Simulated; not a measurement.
Species: BiF2, charge 1, singlet. BiF2+ (SMILES [F][Bi+][F]).
B3LYP-D3(BJ)/def2-TZVP minimum from the program:
```xyz
3

Bi     0.2024     0.0919     0.0717
F     -1.0953     0.6639    -1.2684
F     -0.7714    -1.5116     0.6075
```
Charge +1, spin multiplicity 1.

Total energies in def2-TZVPP, 18 correlated electrons, 11 frozen orbitals. Radicals and triplets start from unrestricted determinants; spin-orbit coupling is neglected. Correlated methods leave the cores frozen (noble-gas shells, and filled d and f shells in the p block). Past Kr the def2 sets carry scalar-relativistic core potentials. Spin-orbit terms, left out, reach several kcal/mol for Br and I, and more for heavier atoms. The T1 diagnostic of BiF2+ ([F][Bi+][F], singlet) is 0.022 in CCSD/def2-TZVPP. The spin of BiF2+ ([F][Bi+][F], singlet) was assumed, and the state is the lowest solution found for it.

```tsv
method	program	energy (Eh)	minus CCSDT(Q) (mEh)
HF	unnamed code	-412.26274	622.04
MP2	unnamed code	-412.86640	18.38
CCSD	unnamed code	-412.86147	23.31
CCSD(T)	unnamed code	-412.88301	1.78
CCSDT(Q)	unnamed code	-412.88478	0.00
```

Rough core times of the program's runs on a shared machine: CCSD(T) under 20 s, CCSDT(Q) 20 min.
